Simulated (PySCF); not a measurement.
Positional isomers: styrene silyl+vinyl. All species are isolated molecules in the gas phase. One relaxed conformer stands for each flexible species; it need not be the lowest. Strings in code marks are SMILES. All members: neutral, multiplicity 1. Level: B3LYP-D3(BJ)/def2-TZVP // B3LYP-D3(BJ)/def2-SVP (PySCF), beside PBE-D3(BJ)/def2-TZVP // B3LYP-D3(BJ)/def2-SVP (PySCF) at the same geometries. B3LYP has the VWN-RPA correlation part, as in Gaussian.  Orbital energies are measured against the vacuum level.

| species | HOMO, PBE (eV) | HOMO, B3LYP-D3(BJ) (eV) |
|---|---|---|
| `C=CC(=C)c1ccc([SiH3])cc1` (C–C–C–C torsion -170°, C–C–C–C torsion -127°) | -5.75 | withheld |
| `C=C/C([SiH3])=C/c1ccccc1` (C–C–C–Si torsion -10°, C–C–C–C torsion -148°) | -5.51 | -6.17 |
| `C=C/C=C\c1ccc([SiH3])cc1` (C–C–C–C torsion 175°, C–C–C–C torsion 148°) | -5.51 | -6.16 |
| `C=C/C=C\c1cccc([SiH3])c1` (C–C–C–C torsion -175°, C–C–C–C torsion -146°) | -5.49 | -6.15 |
| `C=C/C=C/c1ccccc1[SiH3]` (C–C–C–C torsion 180°, C–C–C–C torsion -11°) | -5.41 | -6.04 |
| `C=C/C=C/c1cccc([SiH3])c1` (C–C–C–C torsion -180°, C–C–C–C torsion 1°) | -5.39 | -6.02 |

Problem. Fit y = a + b·x, y being the HOMO at the first level, to the 5 complete rows by least squares, with x = the PBE value in eV. Give a, b and the rms residual, and predict the withheld value.

Solution. Means of the 5 rows: x̄ = -5.462, ȳ = -6.108 eV. Σ(x − x̄)² = 0.01328 and Σ(x − x̄)(y − ȳ) = 0.01652, so b = 1.244 and a = ȳ − b·x̄ = 0.687 eV. The rms residual is 0.005 eV. At x = -5.75 the line gives -6.47 eV, outside the range of the fitted rows. The run for `C=CC(=C)c1ccc([SiH3])cc1` (C–C–C–C torsion -170°, C–C–C–C torsion -127°) gave -6.46 eV, so the line is off by 0.01 eV, within twice the rms residual.

Codes: PySCF.
